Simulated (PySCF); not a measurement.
C₄H₁₀N (SMILES CC(C)(C)[NH]), doublet, at a GFN2-xTB geometry; CCSD(T)/STO-3G run with PySCF.

Input for PySCF:
```python
from pyscf import gto, scf, cc

mol = gto.M(
    atom='''
C     0.19015195    1.21024700   -0.90299999
C     0.03242255    0.04208387    0.08152079
C     0.52550450   -1.26421204   -0.61543363
C    -1.44634897   -0.16396132    0.45490665
N     0.77388566    0.15688990    1.26245358
H    -0.40178292    1.04011783   -1.79922751
H    -0.14568609    2.13415615   -0.43541975
H     1.23304723    1.32920529   -1.19355765
H     0.43150083   -2.09978383    0.07115875
H    -0.08013764   -1.44392391   -1.49952948
H     1.56825145   -1.15958780   -0.90388770
H    -1.52798287   -0.95846955    1.19019740
H    -1.84204757    0.74969235    0.89091934
H    -2.02909234   -0.42089903   -0.42560978
H     1.56635023    0.78631822    1.15981821
''',
    basis='sto-3g',
    spin=1,
    verbose=5,
)

mf = scf.UHF(mol)
mf.kernel()

mycc = cc.CCSD(mf)
mycc.diis_space = 3
mycc.kernel()
et = mycc.ccsd_t()
print('E(CCSD(T)) = %.10f' % (mycc.e_tot + et))
mf.analyze()
```

Question: Write the output that PySCF gives for this input, abridged.

Answer: 
```
PySCF version 2.14.0

[INPUT] verbose = 5
[INPUT] max_memory = 4000
[INPUT] num. atoms = 15
[INPUT] num. electrons = 41
[INPUT] charge = 0
[INPUT] spin (= nelec alpha-beta = 2S) = 1
[INPUT] symmetry False subgroup None
[INPUT] Mole.unit = angstrom
[INPUT] Symbol           X                Y                Z      unit          X                Y                Z       unit  Magmom
[...]
[INPUT] ---------------- BASIS SET ----------------
[INPUT] l, kappa, [nprim/nctr], expnt,             c_1 c_2 ...
[INPUT] N
[...]
                                18.052312         0.53532814
                                4.8856602         0.44463454
[...]
                                0.8784966         0.39951283
                                0.2857144         0.70011547
[...]
                                0.8784966         0.60768372
                                0.2857144         0.39195739
[INPUT] C
[...]
                                13.045096         0.53532814
                                3.5305122         0.44463454
[...]
                                0.6834831         0.39951283
                                0.2222899         0.70011547
[...]
                                0.6834831         0.60768372
                                0.2222899         0.39195739
[INPUT] H
[...]
                                0.62391373        0.53532814
                                0.1688554         0.44463454

nuclear repulsion = 190.835055780323
number of shells = 25
number of NR pGTOs = 105
number of NR cGTOs = 35
basis = sto-3g
ecp = {}

******** <class 'pyscf.scf.uhf.UHF'> ********
method = UHF
initial guess = minao
damping factor = 0
level_shift factor = 0
DIIS = <class 'pyscf.scf.diis.CDIIS'>
diis_start_cycle = 1
diis_space = 8
diis_damp = 0
SCF conv_tol = 1e-09
SCF conv_tol_grad = None
SCF max_cycles = 50
direct_scf = True
direct_scf_tol = 1e-13
number electrons alpha = 21  beta = 20
Set gradient conv threshold to 3.16228e-05
E1 = -658.5375969350307  E2 = 257.8885492136347  Ecoul = 289.3410545768909  Exc = -31.452505363256194
init E= -209.813991941073
cond(S) = 13.039408995983917

  alpha mo_energy =
[-15.46673293 -11.10977366 -11.10855991 -11.10716539 -11.09739128
  -1.63555438  -1.21024678  -1.17069812  -1.16136157  -0.75775621
  -0.57991819  -0.53088181  -0.52617791  -0.45746495  -0.44472359
  -0.39886589  -0.39766468  -0.33600818  -0.3282738   -0.24193399
  -0.13109114   0.46591824   0.47953258   0.49755681   0.54478804
   0.55514259   0.58048423   0.60898746   0.60949028   0.62022755
   0.62175937   0.63979709   0.66957018   0.69047585   0.73231537]
  beta  mo_energy =
[-15.46673293 -11.10977366 -11.10855991 -11.10716539 -11.09739128
  -1.63555438  -1.21024678  -1.17069812  -1.16136157  -0.75775621
  -0.57991819  -0.53088181  -0.52617791  -0.45746495  -0.44472359
  -0.39886589  -0.39766468  -0.33600818  -0.3282738   -0.24193399
  -0.13109114   0.46591824   0.47953258   0.49755681   0.54478804
   0.55514259   0.58048423   0.60898746   0.60949028   0.62022755
   0.62175937   0.63979709   0.66957018   0.69047585   0.73231537]
multiplicity <S^2> = 0.75  2S+1 = 2
E1 = -661.5529664588164  E2 = 261.6506964897757  Ecoul = 292.7441259460866  Exc = -31.0934294563109
cycle= 1 E= -209.067214188717  delta_E= 0.747  |g|= 0.283  |ddm|= 3.16
  alpha mo_energy =
[-15.11452056 -11.1651695  -11.08850037 -11.04963714 -11.03758927
  -1.14690745  -0.97145441  -0.93339181  -0.91920918  -0.71673352
  -0.60905935  -0.59758231  -0.59222242  -0.54321816  -0.53611941
  -0.50320154  -0.47546011  -0.46848012  -0.44293061  -0.27862105
  -0.26740932   0.5562862    0.57664468   0.5859757    0.66973712
   0.68242559   0.69396014   0.70369423   0.72446739   0.74128923
   0.74192815   0.75365984   0.76828927   0.79733724   0.88435701]
  beta  mo_energy =
[-15.096708   -11.16438195 -11.08443143 -11.04915332 -11.03632805
  -1.11525506  -0.92254835  -0.91842086  -0.91096076  -0.69408655
  -0.60139213  -0.58608934  -0.57631825  -0.5373709   -0.52735892
[...]
converged SCF energy = -209.156817626128  <S^2> = 0.75844157  2S+1 = 2.0084238
E(UCCSD) = -209.4702192390419  E_corr = -0.3134016129136584
E(CCSD(T)) = -209.4723676087
Total Energy =                        -209.156817626128230
[...]
4 N 2py          0.04525  -0.03689  -0.12337  -0.17329   0.18119
4 N 2pz          0.00252  -0.00988  -0.02047   0.19276   0.34155
5 H 1s           0.23167  -0.25893  -0.01497  -0.21021  -0.10980
6 H 1s           0.16968  -0.30161   0.22690   0.09578   0.04200
7 H 1s           0.28650  -0.19024  -0.15895   0.14451   0.05130
8 H 1s          -0.28952  -0.11408  -0.17296  -0.14329   0.14400
9 H 1s          -0.38666  -0.13651  -0.05057  -0.09348  -0.08612
10 H 1s         -0.10810   0.08818  -0.24722   0.16358   0.02970
11 H 1s          0.09720   0.35544   0.10141  -0.15075   0.17408
12 H 1s         -0.11387   0.15204   0.37232   0.04648   0.01813
13 H 1s          0.23893   0.30042  -0.01295  -0.15967  -0.09844
14 H 1s         -0.11747   0.12423   0.03798   0.26231  -0.19882

To work with the spin densities directly, `use mulliken_meta_spin()` only printing them here.

 ** Mulliken spin pop alpha/beta on meta-lowdin orthogonal AOs **
 ** Mulliken Spin Density (per AO)  **
spin_pop of  0 C 1s       -0.00000
spin_pop of  0 C 2s        0.00289
spin_pop of  0 C 2px       0.00164
spin_pop of  0 C 2py       0.00553
spin_pop of  0 C 2pz       0.00613
spin_pop of  1 C 1s        0.00000
spin_pop of  1 C 2s       -0.01771
spin_pop of  1 C 2px      -0.02719
spin_pop of  1 C 2py      -0.02704
spin_pop of  1 C 2pz      -0.03529
spin_pop of  2 C 1s       -0.00000
spin_pop of  2 C 2s        0.01495
spin_pop of  2 C 2px       0.00775
spin_pop of  2 C 2py       0.03668
spin_pop of  2 C 2pz       0.01435
spin_pop of  3 C 1s       -0.00000
spin_pop of  3 C 2s        0.00549
spin_pop of  3 C 2px       0.01750
spin_pop of  3 C 2py       0.00310
spin_pop of  3 C 2pz       0.00282
spin_pop of  4 N 1s       -0.00002
spin_pop of  4 N 2s        0.04489
spin_pop of  4 N 2px       0.33848
spin_pop of  4 N 2py       0.56855
spin_pop of  4 N 2pz       0.11134
spin_pop of  5 H 1s       -0.00209
spin_pop of  6 H 1s       -0.00172
spin_pop of  7 H 1s       -0.00140
spin_pop of  8 H 1s       -0.00473
spin_pop of  9 H 1s        0.00097
spin_pop of  10 H 1s       -0.00491
spin_pop of  11 H 1s       -0.00204
spin_pop of  12 H 1s       -0.00257
spin_pop of  13 H 1s       -0.00163
spin_pop of  14 H 1s       -0.05476
 ** Mulliken Spin Density (per atom)  **
spin density of  0 C =      0.01619
spin density of  1 C =     -0.10722
spin density of  2 C =      0.07373
spin density of  3 C =      0.02891
spin density of  4 N =      1.06325
spin density of  5 H =     -0.00209
spin density of  6 H =     -0.00172
spin density of  7 H =     -0.00140
spin density of  8 H =     -0.00473
spin density of  9 H =      0.00097
spin density of  10 H =     -0.00491
spin density of  11 H =     -0.00204
spin density of  12 H =     -0.00257
spin density of  13 H =     -0.00163
spin density of  14 H =     -0.05476
 ** Mulliken pop alpha/beta on meta-lowdin orthogonal AOs **
 ** Mulliken pop       alpha | beta **
[...]
In total            21.00000 | 20.00000
 ** Mulliken atomic charges   ( Nelec_alpha | Nelec_beta ) **
charge of  0C =     -0.11604  (     3.06612      3.04993 )
charge of  1C =      0.10037  (     2.89621      3.00342 )
charge of  2C =     -0.10300  (     3.08836      3.01463 )
charge of  3C =     -0.10382  (     3.06637      3.03746 )
charge of  4N =     -0.17752  (     4.12039      3.05713 )
charge of  5H =      0.03697  (     0.48047      0.48256 )
charge of  6H =      0.03255  (     0.48286      0.48459 )
charge of  7H =      0.03051  (     0.48405      0.48545 )
charge of  8H =      0.04014  (     0.47756      0.48229 )
charge of  9H =      0.03486  (     0.48306      0.48208 )
charge of  10H =      0.03082  (     0.48214      0.48704 )
charge of  11H =      0.04134  (     0.47831      0.48035 )
charge of  12H =      0.03253  (     0.48245      0.48502 )
charge of  13H =      0.03217  (     0.48310      0.48473 )
charge of  14H =      0.08811  (     0.42856      0.48333 )
Dipole moment(X, Y, Z, Debye):  0.22134,  0.64794, -1.44121
```
